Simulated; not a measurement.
Q: Coulomb parameter of the 4f shell of the cerium ion Ce2+ in the model configuration [Xe] 4f1 5d1, as a second difference U = [E(n + 1) + E(n - 1) - 2 E(n)] / (1)^2 with all orbitals relaxed. "Bare": the charge of the atom changes with n. "Screened": the 5d shell takes up the change at fixed total charge, which measures U(4f,4f) + U(5d,5d) - 2 U(4f,5d). Calculated with a radial shooting solver on a logarithmic mesh with Libxc functionals: scalar-relativistic Kohn-Sham, PBEsol, spin-unpolarised, spherical densities, finite nucleus; Fermi nuclear charge, rms radius 4.8771 fm. Estimate both.

A: U(bare) = 15.543 eV, U(screened by 5d) = 4.328 eV, against the Slater integral F0(4f,4f) = 23.402 eV with frozen orbitals.

Timing: 5 timed runs behind this took 0.1 to 0.13 s of wall time each (median 0.11 s), on one thread (processor not recorded).
